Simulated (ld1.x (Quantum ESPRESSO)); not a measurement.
## PBEsol ultrasoft dataset for caesium (Cs), scalar-relativistic all-electron reference.

The input file (ld1.x (Quantum ESPRESSO) 7.5):

```
&input
   title='Cs', zed=55., rel=1, dft='PBESOL', iswitch=3,
   config='[Xe] 5d0 6s0.5 6p0',
   nld=3, rlderiv=5.20, eminld=-4.0, emaxld=5.0, deld=0.02
 /
 &inputp
   pseudotype=3, tm=.true., lloc=-2, rcloc=3.45,
   nlcc=.true., new_core_ps=.true.,
   which_augfun='PSQ', rmatch_augfun=1.60,
   file_pseudopw='Cs.UPF', file_wfcaegen='ae.wfc', file_wfcncgen='nc.wfc', file_beta='beta', file_chi='chi', file_wfcusgen='us.wfc'
 /
6
5S  1  0   2.00   0.00  2.25  2.95  0.0
6S  2  0   0.50   0.00  2.25  2.95  0.0
5P  2  1   6.00   0.00  3.25  3.70  0.0
6P  3  1   0.00   0.00  3.25  3.70  0.0
5D  3  2   0.00   0.00  4.30  4.80  0.0
5D  3  2   0.00   2.50  4.30  4.80  0.0
 &test
   configts(1)='5s2 5p6 5d0 6s0.5 6p0'
 /
```

Command:

```bash
ld1.x < Cs.in > Cs.out
```

Resulting log (shortened: banner, matrices, multipoles, cross overlaps and the repeated all-electron block are left out):

```
Program LD1 v.7.5
     --------------------------- All-electron run ----------------------------

     Cs
     scalar relativistic calculation

     atomic number is 55.00
     dft =PBESOL   lsd =0 sic =0 latt =0  beta=0.20 tr2=1.0E-14
     Exchange-correlation= PBESOL
                           (   1   4  10   8   0   0   0)
     mesh =1251 r(mesh) = 101.25750 a.u. xmin = -7.00 dx = 0.01250
     1 Ry =  13.60569312 eV, c = 137.03599908

     n l     nl                  e(Ry)          e(Ha)          e(eV)
     1 0     1S 1( 2.00)     -2630.1818     -1315.0909    -35785.4466
     2 0     2S 1( 2.00)      -412.7446      -206.3723     -5615.6763
     2 1     2P 1( 6.00)      -370.3215      -185.1607     -5038.4804
     3 0     3S 1( 2.00)       -85.9337       -42.9669     -1169.1879
     3 1     3P 1( 6.00)       -72.2839       -36.1420      -983.4726
     4 0     4S 1( 2.00)       -16.3499        -8.1749      -222.4515
     4 1     4P 1( 6.00)       -11.9846        -5.9923      -163.0593
     3 2     3D 1(10.00)       -52.2373       -26.1187      -710.7253
     5 0     5S 1( 2.00)        -2.1471        -1.0736       -29.2131
     5 1     5P 1( 6.00)        -1.1725        -0.5862       -15.9523
     4 2     4D 1(10.00)        -5.6326        -2.8163       -76.6357
     5 2     5D 1( 0.00)        -0.1611        -0.0805        -2.1914
     6 0     6S 1( 0.50)        -0.2767        -0.1383        -3.7645
     6 1     6P 1( 0.00)        -0.1522        -0.0761        -2.0705

     final scf error:  2.8E-15 reached in  21 iterations

     Etot =  -15567.506433 Ry,   -7783.753216 Ha, -211806.715214 eV

     Ekin =   16401.424503 Ry,    8200.712252 Ha,  223152.748574 eV
     Encl =  -37669.750415 Ry,  -18834.875207 Ha, -512523.064162 eV
     Eh   =    6078.411516 Ry,    3039.205758 Ha,   82701.001759 eV
     Exc  =    -377.592037 Ry,    -188.796019 Ha,   -5137.401385 eV

     normalization and overlap integrals

     s(1S/1S) =  1.000000  <r> =   0.0261  <r2> =    0.0009  r(max) =   0.0169
     s(2S/2S) =  1.000000  <r> =   0.1122  <r2> =    0.0148  r(max) =   0.0947
     s(2P/2P) =  1.000000  <r> =   0.0982  <r2> =    0.0118  r(max) =   0.0765
     s(3S/3S) =  1.000000  <r> =   0.2992  <r2> =    0.1023  r(max) =   0.2739
     s(3P/3P) =  1.000000  <r> =   0.2971  <r2> =    0.1024  r(max) =   0.2672
     s(4S/4S) =  1.000000  <r> =   0.6949  <r2> =    0.5451  r(max) =   0.6409
     s(4P/4P) =  1.000000  <r> =   0.7397  <r2> =    0.6226  r(max) =   0.6738
     s(3D/3D) =  1.000000  <r> =   0.2736  <r2> =    0.0885  r(max) =   0.2215
     s(5S/5S) =  1.000000  <r> =   1.7388  <r2> =    3.4090  r(max) =   1.5375
     s(5P/5P) =  1.000000  <r> =   2.0791  <r2> =    4.9310  r(max) =   1.7863
     s(4D/4D) =  1.000000  <r> =   0.8370  <r2> =    0.8161  r(max) =   0.7172
     s(5D/5D) =  1.000000  <r> =   4.4731  <r2> =   24.8282  r(max) =   2.9822
     s(6S/6S) =  1.000000  <r> =   5.2142  <r2> =   30.8191  r(max) =   4.4489
     s(6P/6P) =  1.000000  <r> =   7.0596  <r2> =   56.4171  r(max) =   6.0810

     ------------------------ End of All-electron run ------------------------

     --------------------- Generating US pseudopotential ---------------------

      Generating local potential from pseudized AE potential:
      Matching radius rcloc =   3.4500
      Enforcing V''(0)=0 (lloc=-2)

      Local pseudo, rcloc= 3.465 Estimated cut-off energy=     2.74 Ry

      Computing core charge for nlcc:

       r > 1.26 : true rho core
      Core charge pseudized with two Bessel functions
      Integrated core pseudo-charge :  19.22
      Wfc-us  5S rcutus= 2.982  Estimated cut-off energy=     6.28 Ry
      Wfc-us  6S rcutus= 2.982  Estimated cut-off energy=    12.80 Ry
      Wfc-us  5P rcutus= 3.735  Estimated cut-off energy=     6.24 Ry
      Wfc-us  6P rcutus= 3.735  Estimated cut-off energy=    11.72 Ry
      Wfc-us  5D rcutus= 4.795  Estimated cut-off energy=     4.96 Ry
      Wfc-us  5D rcutus= 4.795  Estimated cut-off energy=     8.58 Ry

     Q pseudized with Bessel functions
     Expected ecutrho=     143.3993 due to l1=  2   l2=  2

     ------------------- End of pseudopotential generation -------------------

     Computing logarithmic derivative in   5.20144
     Computing logarithmic derivative in   5.20144
     Computing the partial wave expansion
     R is outside the sphere for l=    0 j= 0.00
     R is outside the sphere for l=    0 j= 0.00
     R is outside the sphere for l=    1 j= 0.00
     R is outside the sphere for l=    1 j= 0.00
     R is outside the sphere for l=    2 j= 0.00
     R is outside the sphere for l=    2 j= 0.00

     ---------------------- Testing the pseudopotential ----------------------

     Cs
     scalar relativistic calculation

     atomic number is 55.00   valence charge is  9.00
     dft =PBESOL   lsd =0 sic =0 latt =0  beta=0.20 tr2=1.0E-14
     mesh =1251 r(mesh) = 101.25750 xmin = -7.00 dx = 0.01250

     n l     nl             e AE (Ry)        e PS (Ry)    De AE-PS (Ry)
     1 0     5S   1( 2.00)       -2.14712       -2.14711       -0.00001
     2 1     5P   1( 6.00)       -1.17247       -1.17247       -0.00000
     3 2     5D   1( 0.00)       -0.16106       -0.16106       -0.00000
     2 0     6S   1( 0.50)       -0.27669       -0.27668       -0.00000
     3 1     6P   1( 0.00)       -0.15218       -0.15218       -0.00000

     eps = 9.8E-17  iter =  4

     Etot =  -15567.506433 Ry,   -7783.753216 Ha, -211806.715214 eV
     Etotps =   -86.463269 Ry,     -43.231635 Ha,   -1176.392710 eV

     Ekin =       6.881387 Ry,       3.440694 Ha,      93.626044 eV
     Encl =     -64.445942 Ry,     -32.222971 Ha,    -876.831714 eV
     Ehrt =      30.738425 Ry,      15.369213 Ha,     418.217580 eV
     Ecxc =     -53.978310 Ry,     -26.989155 Ha,    -734.412320 eV
     (Ecc =     -45.700623 Ry,     -22.850312 Ha,    -621.788658 eV)
     Epseu=      -5.658830 Ry,      -2.829415 Ha,     -76.992301 eV

     ---------------------- End of pseudopotential test ----------------------
```

Generation and configuration tests took about 1.8 s on one core of a shared server CPU.

Transferability test of the new file with ld1.x, input:

```
&input
   title='Cs', zed=55., rel=1, dft='PBESOL', iswitch=2,
   config='[Xe] 5d0 6s0.5 6p0'
 /
 &test
   file_pseudo='Cs.UPF', nconf=8,
   configts(1)='5s2 5p6 5d0 6s0.5 6p0',
   configts(2)='5s2 5p6 5d0 6s1 6p0',
   configts(3)='5s2 5p6 5d0 6s0 6p0',
   configts(4)='5s2 5p6 5d0 6s0 6p1',
   configts(5)='5s1 5p6 5d0 6s1 6p0',
   configts(6)='5s2 5p6 5d0.5 6s0.5 6p0',
   configts(7)='5s2 5p5 5d0 6s1 6p0',
   configts(8)='5s2 5p6 5d1 6s0 6p0'
 /
```

```bash
ld1.x < Cs.test.in > Cs.test.out
```

Pseudopotential blocks of its output, shortened (energy terms left out):

```
     ---------------------- Testing the pseudopotential ----------------------

     n l     nl             e AE (Ry)        e PS (Ry)    De AE-PS (Ry)
     1 0     5S   1( 2.00)       -2.14712       -2.14711       -0.00001
     2 1     5P   1( 6.00)       -1.17247       -1.17247       -0.00000
     3 2     5D   1( 0.00)       -0.16106       -0.16106       -0.00000
     2 0     6S   1( 0.50)       -0.27669       -0.27668       -0.00000
     3 1     6P   1( 0.00)       -0.15218       -0.15218       -0.00000

     eps = 2.7E-16  iter =  4

     Etot =  -15567.506433 Ry,   -7783.753216 Ha, -211806.715214 eV
     Etotps =   -86.463269 Ry,     -43.231635 Ha,   -1176.392710 eV

     ---------------------- End of pseudopotential test ----------------------

          ---------------------- Testing the pseudopotential ----------------------

     n l     nl             e AE (Ry)        e PS (Ry)    De AE-PS (Ry)
     1 0     5S   1( 2.00)       -1.96889       -1.96861       -0.00028
     2 1     5P   1( 6.00)       -0.99555       -0.99556        0.00000
     3 2     5D   1( 0.00)       -0.02761       -0.02720       -0.00041
     2 0     6S   1( 1.00)       -0.15313       -0.15312       -0.00000
     3 1     6P   1( 0.00)       -0.05341       -0.05342        0.00000

     eps = 5.4E-15  iter =  8

     Etot =  -15567.613527 Ry,   -7783.806764 Ha, -211808.172310 eV
     Etotps =   -86.570367 Ry,     -43.285184 Ha,   -1177.849853 eV
     dEtot_ae =      -0.107095 Ry
     dEtot_ps =      -0.107098 Ry,   Delta E=       0.000003 Ry

     ---------------------- End of pseudopotential test ----------------------

          ---------------------- Testing the pseudopotential ----------------------

     n l     nl             e AE (Ry)        e PS (Ry)    De AE-PS (Ry)
     1 0     5S   1( 2.00)       -2.35063       -2.35128        0.00065
     2 1     5P   1( 6.00)       -1.37329       -1.37330        0.00001
     3 2     5D   1( 0.00)       -0.31799       -0.31767       -0.00033
     2 0     6S   1( 0.00)       -0.40595       -0.40598        0.00003
     3 1     6P   1( 0.00)       -0.24541       -0.24544        0.00003

     eps = 6.0E-15  iter =  8

     Etot =  -15567.334831 Ry,   -7783.667416 Ha, -211804.380460 eV
     Etotps =   -86.291657 Ry,     -43.145829 Ha,   -1174.057806 eV
     dEtot_ae =       0.171601 Ry
     dEtot_ps =       0.171612 Ry,   Delta E=      -0.000011 Ry

     ---------------------- End of pseudopotential test ----------------------

          ---------------------- Testing the pseudopotential ----------------------

     n l     nl             e AE (Ry)        e PS (Ry)    De AE-PS (Ry)
     1 0     5S   1( 2.00)       -2.06360       -2.06359       -0.00001
     2 1     5P   1( 6.00)       -1.08776       -1.08774       -0.00002
     3 2     5D   1( 0.00)       -0.07929       -0.07926       -0.00002
     2 0     6S   1( 0.00)       -0.19454       -0.19455        0.00001
     3 1     6P   1( 1.00)       -0.09398       -0.09398        0.00000

     eps = 8.9E-15  iter = 11

     Etot =  -15567.514152 Ry,   -7783.757076 Ha, -211806.820239 eV
     Etotps =   -86.471002 Ry,     -43.235501 Ha,   -1176.497919 eV
     dEtot_ae =      -0.007719 Ry
     dEtot_ps =      -0.007733 Ry,   Delta E=       0.000014 Ry

     ---------------------- End of pseudopotential test ----------------------
```

The test run then stopped with an error in chargeps: “negative rho”.
